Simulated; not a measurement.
Here is a job for the program.
Input:
```yaml
crystal:
  periodic: [false, false, false]
  atoms:
    - {symbol: Si, position_ang: [0.25261243, 0.26732347, 0.24227175]}
    - {symbol: F, position_ang: [-0.70339319, -0.72131602, 1.06342806]}
    - {symbol: F, position_ang: [-0.74560489, 1.07496699, -0.67191958]}
    - {symbol: F, position_ang: [1.06151766, -0.69976441, -0.75699095]}
basis:
  gaussian:
    orbitals: 3-21G.json
hamiltonian:
  xc: pbe0
magnetization: {spin_polarized: true, initial_magnetization: 1}
relax: {}
```
The basis file holds 3-21G in the JSON format of the Basis Set Exchange.

### Question
What does this run give for the number of basis functions, dipole moment, Mulliken (on the basis functions themselves) charges in atom order, total energy at the end of the optimisation?

### Answer

- number of basis functions = 40
- dipole moment = 1.86 D
- Mulliken (on the basis functions themselves) charges in atom order = Si1 1.18, F2 -0.39, F3 -0.39, F4 -0.39
- total energy at the end of the optimisation = -585.5475 Eh
